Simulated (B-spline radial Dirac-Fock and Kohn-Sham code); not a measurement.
These are calculated numbers from a radial atomic solver; the model is configuration-average Dirac-Fock orbitals.

**Question.** This computed X-ray form factor belongs to an atom or ion in its tabulated ground configuration. Which?

| sin θ/λ (Å⁻¹) | f₀ |
| --- | --- |
| 0.25 | 52.379 |
| 0.3 | 50.250 |
| 0.5 | 40.810 |
| 0.6 | 36.308 |
| 0.7 | 32.281 |
| 0.9 | 25.876 |
| 1.6 | 15.755 |
| 5 | 4.356 |
| 6 | 3.573 |

**Answer.** Yb¹²⁺, with 58 electrons in [Kr] 4d10 4f10 5s2. f₀ tends to the number of electrons as s goes to zero, which the first rows give only roughly, and the rate of fall reflects the nuclear charge, 70.

**Question.** This computed X-ray form factor belongs to an atom or ion in its tabulated ground configuration. Which?

```
sin θ/λ (Å⁻¹)      f₀
          0.2  76.686
          0.5  55.429
          0.6  50.338
          0.7  45.864
          1.1  32.756
          1.8  19.886
          3.5  10.498
            4   8.824
            6   5.133
```

**Answer.** U⁵⁺, with 87 electrons in [Rn] 5f1. f₀ tends to the number of electrons as s goes to zero, which the first rows give only roughly, and the rate of fall reflects the nuclear charge, 92.

**Question.** This computed X-ray form factor belongs to an atom or ion in its tabulated ground configuration. Which?

```tsv
sin θ/λ (Å⁻¹)	f₀
0.15	59.392
0.2	58.926
0.25	58.334
0.3	57.622
0.6	51.263
0.7	48.572
1.4	29.386
2	19.474
3.5	11.591
```

**Answer.** Es³⁹⁺, with 60 electrons in [Kr] 4d10 4f14. f₀ tends to the number of electrons as s goes to zero, which the first rows give only roughly, and the rate of fall reflects the nuclear charge, 99.

**Question.** This computed X-ray form factor belongs to an atom or ion in its tabulated ground configuration. Which?

```
sin θ/λ (Å⁻¹)      f₀
          0.1  23.803
         0.16  23.500
         0.35  21.742
          0.4  21.115
         0.65  17.420
         0.88  13.926
         1.42   8.278
         1.94   6.060
         2.27   5.323
```

**Answer.** Mo¹⁸⁺, with 24 electrons in [Ar] 3d6. f₀ tends to the number of electrons as s goes to zero, which the first rows give only roughly, and the rate of fall reflects the nuclear charge, 42.
